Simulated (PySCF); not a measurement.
Successive ionisation energies of seaborgium

Calculated with PySCF 2.14, two-component X2C-1e (Gaussian nucleus, no Breit or QED terms), each ion in its own even-tempered basis; GMP2 freezes the deep shells of the larger ions and drops the highest virtual spinors; eV.

```json
{"ion": "Sg⁶⁰⁺", "configuration": "[Kr] 4d10", "GHF (screened spin-orbit)": "4094.1", "GMP2 (screened spin-orbit)": "4094.5", "NIST": "4095 ± 10", "kind": "theoretical"}
{"ion": "Sg⁶¹⁺", "configuration": "[Kr] 4d9", "GHF (screened spin-orbit)": "4176.7", "GMP2 (screened spin-orbit)": "4177.2", "NIST": "4178 ± 12", "kind": "theoretical"}
{"ion": "Sg⁶²⁺", "configuration": "[Kr] 4d8", "GHF (screened spin-orbit)": "4265.3", "GMP2 (screened spin-orbit)": "4265.6", "NIST": "4267 ± 15", "kind": "theoretical"}
{"ion": "Sg⁶³⁺", "configuration": "[Kr] 4d7", "GHF (screened spin-orbit)": "4358.6", "GMP2 (screened spin-orbit)": "4358.4", "NIST": "4360 ± 19", "kind": "theoretical"}
{"ion": "Sg⁶⁴⁺", "configuration": "[Kr] 4d6", "GHF (screened spin-orbit)": "4447.7", "GMP2 (screened spin-orbit)": "4447.3", "NIST": "4450 ± 24", "kind": "theoretical"}
{"ion": "Sg⁶⁵⁺", "configuration": "[Kr] 4d5", "GHF (screened spin-orbit)": "4533.0", "GMP2 (screened spin-orbit)": "4532.7", "NIST": "4540 ± 30", "kind": "theoretical"}
{"ion": "Sg⁶⁶⁺", "configuration": "[Kr] 4d4", "GHF (screened spin-orbit)": "4752.0", "GMP2 (screened spin-orbit)": "4752.5", "NIST": "4750 ± 40", "kind": "theoretical"}
{"ion": "Sg⁶⁷⁺", "configuration": "[Kr] 4d3", "GHF (screened spin-orbit)": "4841.3", "GMP2 (screened spin-orbit)": "4841.7", "NIST": "4840 ± 40", "kind": "theoretical"}
{"ion": "Sg⁶⁸⁺", "configuration": "[Kr] 4d2", "GHF (screened spin-orbit)": "4939.3", "GMP2 (screened spin-orbit)": "4939.3", "NIST": "4940 ± 50", "kind": "theoretical"}
{"ion": "Sg⁶⁹⁺", "configuration": "[Kr] 4d1", "GHF (screened spin-orbit)": "5029.7", "GMP2 (screened spin-orbit)": "5029.6", "NIST": "5030 ± 50", "kind": "theoretical"}
{"ion": "Sg⁷⁰⁺", "configuration": "[Kr]", "GHF (screened spin-orbit)": "5396.0", "GMP2 (screened spin-orbit)": "5397.5", "NIST": "5410 ± 60", "kind": "theoretical"}
{"ion": "Sg⁷¹⁺", "configuration": "[Ar] 3d10 4s2 4p5", "GHF (screened spin-orbit)": "5482.7", "GMP2 (screened spin-orbit)": "5484.2", "NIST": "5490 ± 60", "kind": "theoretical"}
```
